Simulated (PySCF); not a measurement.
C₂H₈O₂Si, SMILES CO[SiH2]CO.

Coordinates come from a PBE0-D3(BJ)/def2-SVP optimisation. Other conformers were not sampled.

Two levels are set side by side: PBE/def2-TZVP (PySCF) and PBE0/def2-TZVP (PySCF). Same geometry, gas phase. Differences are taken from unrounded values.

```csv
quantity,PBE0
orbital gap (eV),7.71
highest occupied level (eV),-7.50
lowest empty level (eV),0.21
dipole moment (D),1.67
mean polarisability (bohr³),58.8
```

Task: What does PBE give, and how far is it from PBE0? (An estimate is asked for; the answer gives what the named calculation found.)

Result: 
```json
[
 {"quantity": "orbital gap (eV)", "PBE": "5.31", "PBE minus PBE0": "-2.40"},
 {"quantity": "highest occupied level (eV)", "PBE": "-6.00", "PBE minus PBE0": "1.50"},
 {"quantity": "lowest empty level (eV)", "PBE": "-0.69", "PBE minus PBE0": "-0.90"},
 {"quantity": "dipole moment (D)", "PBE": "1.54", "PBE minus PBE0": "-0.13"},
 {"quantity": "mean polarisability (bohr³)", "PBE": "61.5", "PBE minus PBE0": "2.7"}
]
```

PBE's occupied levels lie high since its potential decays too fast outside the molecule; exact exchange lowers them and widens the gap. PBE's more diffuse valence density responds more strongly to a field. Differences between two approximate levels are no errors against the true value.

Rough cost on one machine, each run with all the roots and properties that it gave: PBE0 against PBE within a factor of 2.
